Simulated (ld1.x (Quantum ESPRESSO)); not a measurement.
## Cutoff test, hydrogen (H), RRKJ

| Quantity | Value |
| --- | --- |
| Element | H (Z = 1) |
| Generator | ld1.x (Quantum ESPRESSO) 7.5 |
| Type | norm-conserving RRKJ (Kleinman–Bylander form) |
| Functional | Wu–Cohen |
| Relativity | scalar-relativistic |
| Frozen core | none |
| Valence charge | 1 |
| Reference configuration | 1s1 |
| Partial waves | 1s (bound): rc 0.65 bohr |
| Local potential | all-electron potential smoothed inside 0.55 bohr (lloc = -1) |
| Core correction | none |
| rho0 | 0.001 |

The pseudo-atom Hamiltonian at the reference potential is diagonalised in spherical Bessel functions j_l(qr) that vanish at 20 bohr, with q² up to the cutoff. All-electron valence levels (Ry): 1s -0.4680.

Problem. How do the lowest levels (Ry) of each channel move with the cutoff, and are there ghosts?

Solution.

| cutoff (Ry) | s #1 | p #1 | p #2 | d #1 | d #2 | f #1 | Σ f·Δε (mRy) |
| --- | --- | --- | --- | --- | --- | --- | --- |
| 8 | -0.3858 | 0.0302 | 0.1019 | 0.0772 | 0.1849 | 0.1193 | 81.9 |
| 18 | -0.4119 | 0.0302 | 0.1019 | 0.0772 | 0.1848 | 0.1193 | 55.8 |
| 35 | -0.4186 | 0.0302 | 0.1018 | 0.0772 | 0.1848 | 0.1193 | 49.1 |
| 55 | -0.4195 | 0.0302 | 0.1018 | 0.0772 | 0.1848 | 0.1193 | 48.2 |
| 90 | -0.4198 | 0.0302 | 0.1018 | 0.0772 | 0.1848 | 0.1193 | 47.9 |
| 140 | -0.4232 | 0.0302 | 0.1018 | 0.0772 | 0.1848 | 0.1193 | 44.5 |
| 230 | -0.4414 | 0.0302 | 0.1018 | 0.0772 | 0.1848 | 0.1193 | 26.3 |
| 400 | -0.4677 | 0.0302 | 0.1018 | 0.0772 | 0.1848 | 0.1193 | 0.0 |

Result: no extra level below or beside the all-electron valence levels (s, p, d, f tested); 10 mRy is reached at 300 Ry and 1 mRy at over 300 Ry.

The run behind this took 0.97 s on one thread (processor not recorded).
